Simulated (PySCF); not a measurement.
One of the candidates below gave these computed data.

All candidates are C5H7FO2S.

| technique | computed result |
| --- | --- |
| Dipole | 3.83 D [PBE0/def2-SVPD] |
| NMR, other nuclei | isotropic shieldings of nuclei other than C and H, by class: 100 (2 O), 432 (1 F), 152 (1 S) ppm [GIAO PBE0/pcSseg-1] |
| Triplet | lowest triplet excitation (Tamm–Dancoff): 4.26 eV [TDA PBE0/def2-SVPD] |
| UV, first state | lowest singlet excitation: 6.54 eV (189 nm, f = 0.038) [TDDFT PBE0/def2-SVPD] |
| 13C NMR | chemical shifts (computed TMS as zero) by class: 143.3 (1 C), 125.0 (1 C), 85.9 (1 C), 62.3 (1 C), 59.4 (1 C) ppm [GIAO PBE0/pcSseg-1] |
| Polarisability | 81.9 au [PBE0/def2-SVPD] |
| UV, strongest line | among the 6 lowest singlet transitions: S2 at 6.79 eV (183 nm, f = 0.155) [TDDFT PBE0/def2-SVPD] |
| Rotational structure | rotational constants A, B, C: 3.480, 0.826, 0.783 GHz [GFN2-xTB] |
| 1H NMR | chemical shifts (computed TMS as zero) by class: 6.39 (1 H), 5.31 (2 H), 3.72 (2 H), 3.21 (2 H) ppm [GIAO PBE0/pcSseg-1] |

Electronic properties: PySCF, gas phase, density fitting. Levels stand in brackets. The structure is a single GFN2-xTB conformer in the gas phase; no vibrational or solvent corrections. Each NMR value is the plain mean over a class of atoms that symmetry, rotation or inversion makes alike.

Question: Which candidate is it?
A. `C[C@@H]1CC(F)=CS1(=O)=O`
B. `O=S1(=O)C=CC[C@@H](F)C1`
C. `O=S1(=O)CC=C(CF)C1`
D. `O=S1(=O)C=C(CF)CC1`

Answer: C. It is `O=S1(=O)CC=C(CF)C1`. Numbering: `[O:1]=[S:2]1(=[O:3])[CH2:4][CH:5]=[C:6]([CH2:7][F:8])[CH2:9]1`. 5 carbons fall into 5 classes; from least to most shielded: fully substituted alkene carbon [C6] (143.3 ppm), alkene CH carbon [C5] (125.0 ppm), sp3 C–F carbon [C7] (85.9 ppm), ring sp3 carbon bound to sulfur [C4] (62.3 ppm), ring sp3 carbon bound to sulfur [C9] (59.4 ppm). Hydrogen classes from least to most shielded: 1 H on an alkene CH carbon, C5 (6.39 ppm), 2 H on an sp3 C–F carbon, C7 (5.31 ppm), 2 H on an sp3 carbon bound to sulfur, C4 (3.72 ppm), 2 H on an sp3 carbon bound to sulfur, C9 (3.21 ppm). The other shieldings belong to: 100 ppm, sulfonyl oxygen [O1/O3]; 432 ppm, alkyl fluorine [F8]; 152 ppm, sulfonyl sulfur [S2]. S1 is mainly HOMO−1→LUMO (weight 0.97); the largest Löwdin shares of the orbital it empties are 0.26 on a sulfonyl oxygen, 0.22 on a sulfonyl oxygen and 0.14 on each of 2 atoms of one kind (sp3 carbon bound to sulfur), of the orbital it fills 0.29 on the alkene CH carbon, 0.28 on the fully substituted alkene carbon, 0.07 on an sp3 carbon bound to sulfur and 0.06 on an sp3 carbon bound to sulfur. The optimised geometry has point group C1 and is an asymmetric top.

The others, at the same levels:
- `O=S1(=O)C=C(CF)CC1` fails: its computed 13C shifts are 153.9 (1 C), 137.8 (1 C), 86.1 (1 C), 56.3 (1 C), 26.6 (1 C) ppm, 1H shifts are 7.00 (1 H), 5.28 (2 H), 3.00 (2 H), 2.39 (2 H) ppm and rotational constant A is 2.832 GHz (against 3.480 GHz).
- `C[C@@H]1CC(F)=CS1(=O)=O` fails: its computed 13C shifts are 178.7 (1 C), 122.6 (1 C), 65.1 (1 C), 37.3 (1 C), 12.6 (1 C) ppm, 1H shifts are 6.54 (1 H), 3.25 (1 H), 2.69 (1 H), 2.47 (1 H), 1.49 (3 H) ppm and lowest singlet excitation is 6.39 eV (194 nm, f = 0.006) (against 6.54 eV).
- `O=S1(=O)C=CC[C@@H](F)C1` fails: its computed 13C shifts are 144.1 (1 C), 137.1 (1 C), 88.3 (1 C), 63.7 (1 C), 38.6 (1 C) ppm, 1H shifts are 6.58 (1 H), 6.40 (1 H), 5.41 (1 H), 3.69 (1 H), 2.91 (1 H), 2.91 (1 H), 2.45 (1 H) ppm and lowest singlet excitation is 6.12 eV (203 nm, f = 0.000) (against 6.54 eV).

Wall times with 16 atoms in the input: PBE0/pcSseg-1 NMR shielding (4 runs), 33 to 77 s each; TDDFT PBE0/def2-SVPD (3 runs), 59 s to 1.8 min each. They ran on one thread of various Arm Neoverse and Intel Xeon processors. The times give a sense of scale, and aren't a controlled comparison. The hosts were shared with other jobs, which can slow a run.
